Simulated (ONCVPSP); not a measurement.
Plane-wave convergence, ONCV potential for F

* Element: F (Z = 9)
* Generator: ONCVPSP 4.0.1
* Type: optimised norm-conserving Vanderbilt (ONCV)
* Functional: LDA (Perdew-Wang 92)
* Relativity: scalar-relativistic
* Frozen core: [He]
* Valence charge: 7
* Reference configuration: 2s1 2p6
* Partial waves: 2s: rc 0.75 bohr, ncon 4, nbas 8, qcut 10.9 1/bohr, 2 projectors, debl 3.7 Ha; 2p: rc 1.30 bohr, ncon 5, nbas 9, qcut 12.3 1/bohr, 2 projectors, debl 2.6 Ha
* Local potential: polynomial inside 0.55 bohr (lpopt 5, dvloc0 1 Ha)
* Core correction: polynomial model core, fcfact 0.65

Problem. For each optimised wave give the share of its norm inside rc, the residual kinetic energy above qcut (Ha) and the cutoffs (Ha) for errors of 10, 1, 0.1 and 0.01 mHa per electron.

Solution.

```tsv
wave	norm inside rc	residual KE	10 mHa	1 mHa	0.1 mHa	0.01 mHa
2s	0.322	3.0e-04	37.2	51.9	102.7	291.2
s projector 2	0.049	1.1e-04	29.2	46.2	60.3	249.8
2p	0.706	2.0e-07	37.7	49.0	58.2	65.5
p projector 2	0.086	9.3e-07	36.0	49.2	59.8	68.0
```

The occupied waves need 52 Ha and 103 Ha for 1 and 0.1 mHa. Its largest configuration-test error is +604 meV.

Time and hardware: the ONCVPSP run behind this took 1.9 s on one thread (processor not recorded).
